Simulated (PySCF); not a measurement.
# Excitation energy of At⁺ by level of theory

At⁺ [Xe] 4f14 5d10 6s2 6p4 (3P) → At⁺ [Xe] 4f14 5d10 6s1 6p5 (3P), as a difference of total energies. Calculation: PySCF 2.14, in ANO-RCC-VTZP; scalar relativity by spin-free X2C-1e. Correlated levels: valence and next inner shell: [Kr] 4d10 4f14 frozen. The calculations carry no spin-orbit coupling.

```
                                method  excitation energy (cm⁻¹)
                                   UHF                    114990
    MP2 (valence and next inner shell)                    107260
SCS-MP2 (valence and next inner shell)                    106050
   CCSD (valence and next inner shell)                    103900
CCSD(T) (valence and next inner shell)                     98393
```

Spin-orbit coupling is strong in these open shells (close to jj coupling). The scalar numbers leave it out and a first-order estimate fails, so it can dominate the gap to the real levels.

The coupled-cluster amplitudes are large for the upper state (T1 above 0.03 or a double amplitude above 0.15), so a single reference is strained.
